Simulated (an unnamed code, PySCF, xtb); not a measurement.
Complex: CH2O (SMILES C=O) (first 4 atoms) with GeH4 (SMILES [GeH4]); geometry from B3LYP-D3(BJ)/def2-TZVP.
(charge 0, multiplicity 1):
```xyz
9

C      0.3917    -0.2763    -0.1906
O      0.8273     0.5195     0.5945
H     -0.2521    -1.1179     0.1281
H      0.6116    -0.2092    -1.2728
Ge    -0.1477    -0.2065     3.6193
H     -0.7140    -1.1814     2.5733
H     -0.6343     1.2172     3.3264
H      1.3840    -0.2666     3.6158
H     -0.6654    -0.6411     5.0037
```

Interaction energies are E(AB) − E(A) − E(B) at the monomers' geometry in the complex; basis-set methods are counterpoise corrected.

Run with the unnamed code (Gaussian orbitals); PySCF for the dispersion terms; xtb for the GFN methods. Values without a source in brackets are computed.

Problem. One of these levels gives -65.9 meV for the interaction energy. Which one is it?
A. HF/aug-cc-pVTZ
B. GFN2-xTB
C. revPBE/def2-TZVPPD
D. revPBE-D3(BJ)/def2-TZVPPD

Solution. D, revPBE-D3(BJ)/def2-TZVPPD. The others give -180.1 (GFN2-xTB), -0.1 (HF/aug-cc-pVTZ), 24.7 (revPBE/def2-TZVPPD)

The unnamed code is an electronic-structure program.
